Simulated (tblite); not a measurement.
Compound: C8H7S (doublet state).
Atom-mapped SMILES: `[CH2:1]=[CH:2][c:3]1[cH:4][cH:5][c:6][c:7]([SH:8])[cH:9]1` (hydrogens: H10, H11 on C1; H12 on C2; H13 on C4; H14 on C5; H15 on S8; H16 on C9)

A start from a force field or distance geometry was refined with GFN2-xTB geometry optimisation, gas phase (tblite 0.8.0). Values at the start:

```
 coordinate    start
      C1=C2  1.338 Å
     C1–H10  1.076 Å
     C1–H11  1.097 Å
      C2–C3  1.481 Å
     C2–H12  1.085 Å
      C3–C4  1.412 Å
      C3–C9  1.399 Å
      C4–C5  1.393 Å
     C4–H13  1.083 Å
      C5–C6  1.386 Å
     C5–H14  1.091 Å
      C6–C7  1.388 Å
      C7–S8  1.782 Å
      C7–C9  1.396 Å
     S8–H15  1.336 Å
     C9–H16  1.089 Å
   C1–C2–C3   123.8°
   C2–C3–C4   117.7°
   C3–C4–C5   119.5°
   C4–C5–C6   120.4°
   C5–C6–C7   120.5°
   C6–C7–S8   119.8°
   C6–C7–C9   119.9°
   S8–C7–C9   120.3°
C1–C2–C3–C4     148°
```

**Question.** How do these coordinates change at the GFN2-xTB level?

**Answer.** 
| coordinate | GFN2-xTB (Å or °) | change |
| --- | --- | --- |
| C5–C6 | 1.360 | -0.026 |
| C6–C7 | 1.366 | -0.022 |
| C1–H11 | 1.076 | -0.021 |
| C2–C3 | 1.461 | -0.020 |
| C3–C4 | 1.396 | -0.016 |
| C5–H14 | 1.079 | -0.012 |
| C1=C2 | 1.327 | -0.011 |
| C9–H16 | 1.079 | -0.010 |
| C7–S8 | 1.774 | -0.008 |
| C3–C9 | 1.393 | -0.006 |
| S8–H15 | 1.331 | -0.005 |
| C7–C9 | 1.393 | -0.003 |
| C4–H13 | 1.081 | -0.002 |
| C2–H12 | 1.083 | -0.002 |
| C1–H10 | 1.076 | 0.000 |
| C4–C5 | 1.393 | 0.000 |
| C5–C6–C7 | 124.3 | +3.8 |
| C4–C5–C6 | 117.6 | -2.8 |
| C6–C7–S8 | 122.5 | +2.7 |
| C1–C2–C3 | 126.4 | +2.6 |
| C6–C7–C9 | 118.0 | -1.9 |
| C3–C4–C5 | 120.7 | +1.2 |
| C2–C3–C4 | 118.6 | +0.9 |
| S8–C7–C9 | 119.6 | -0.7 |
| C1–C2–C3–C4 | 169 | +21 |

The energy falls by 2.6 kcal/mol over 70 L-BFGS steps, the largest force on an atom goes from 1.79 to 0.010 eV/Å, and the atoms move by 0.212 Å rms after alignment. The bond that changes most is C5–C6 (ends: carbon bonded to 2 C and H; carbon bonded to 2 C), which shortens by 0.026 Å. Bonds longer at the end by more than 0.005 Å: 0 of 16; shorter: 11. Among the dihedrals that turn most is H12–C2–C3–C9, from 146° to 170°. Rotational constants go from 2423, 950.2, 688.6 to 2391, 981.4, 696.6 MHz.

Its GFN2-xTB frequencies are all real (lowest 40 cm⁻¹). 2 starts were optimised and ended at 0.00 and 0.02 kcal/mol (GFN2-xTB); the lowest of these is shown.

One conformer stands for the species.

All values are computed, not measured.

Wall times with 16 atoms in the input: GFN2-xTB geometry optimisation, 0.48 s; GFN2-xTB harmonic vibrations run, 0.58 s. They ran on one thread of Arm Neoverse V1. The times give a sense of scale, and aren't a controlled comparison. The hosts were shared, so the times are rough.
